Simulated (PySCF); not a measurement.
H3Sn, doublet, geometry from GFN2-xTB (such geometries of metal compounds can be far from the true shape) (the spin is typed, not shown lowest) (core potentials on Sn). Base run: CASSCF(3,5)/def2-SVP run with PySCF.

PySCF was given this input:
```python
from pyscf import gto, scf, mcscf
import numpy

mol = gto.Mole()
mol.atom = '''
    Sn    0.04063977    0.00642653   -0.01986489
    H     0.05516280   -0.53954191    1.68972385
    H    -1.04625052    1.43149733    0.07409687
    H    -1.04090098   -1.21328174   -0.77057620
'''
mol.basis = 'def2-svp'
mol.ecp = {'Sn': 'def2-svp'}
mol.spin = 1
mol.verbose = 4
mol.build()

mf = scf.ROHF(mol)
mf.kernel()
mc = mcscf.CASSCF(mf, 5, 3)
mc.fix_spin_(ss=0.75)
mc.kernel()
occ = numpy.linalg.eigvalsh(mc.fcisolver.make_rdm1(mc.ci, mc.ncas, mc.nelecas))[::-1]
ss = mc.fcisolver.spin_square(mc.ci, mc.ncas, mc.nelecas)[0]
print('natural occupations', occ.round(4), ' <S^2>', round(ss, 4))
```

Variants of this job, named by their change:

```csv
change,ΔE vs base (kcal/mol),natural occupations,<S^2> of the state
base,0.000,1.96 1.00 0.03 0.01 0.00,0.75
correction = SC-NEVPT2,-65.0,1.96 1.00 0.03 0.01 0.00,0.75
"active space = 9 electrons, 8 orbitals",___,___,0.75
fix_spin_ = off,0.000,1.96 1.00 0.03 0.01 0.00,0.75
orbitals = fixed (CASCI),12.77,1.99 1.00 0.01 0.00 0.00,0.75
state_average = 2 states,4.69,-,-
"active space = 7 electrons, 8 orbitals",-20.09,1.98 1.96 1.96 1.00 0.04 0.03 0.03 0.00,0.75
orbitals = fixed (CASCI); correction = SC-NEVPT2,___,1.99 1.00 0.01 0.00 0.00,0.75
"active space = 5 electrons, 4 orbitals",4.66,2.00 1.97 1.00 0.03,0.75
"active space = 9 electrons, 7 orbitals",___,___,0.75
solver = newton,0.000,1.96 1.00 0.03 0.01 0.00,0.75
```

**Question.** What belongs in the gaps?

**Answer.** 
- active space = 9 electrons, 8 orbitals, ΔE vs base (kcal/mol): -17.47
- active space = 9 electrons, 8 orbitals, natural occupations: 2.00 1.98 1.96 1.96 1.01 0.04 0.03 0.03
- orbitals = fixed (CASCI); correction = SC-NEVPT2, ΔE vs base (kcal/mol): -66.3
- active space = 9 electrons, 7 orbitals, ΔE vs base (kcal/mol): -6.42
- active space = 9 electrons, 7 orbitals, natural occupations: 2.00 2.00 1.97 1.96 1.00 0.03 0.03

Active orbitals are taken around the Fermi level unless the row says otherwise; CASSCF can end in different local minima, and two programs can end on different orbitals. State-averaged rows give the lowest state.

Open shells are given as the SCF converged; they aren't shown to be the lowest states, and a large step between rows can be another state.
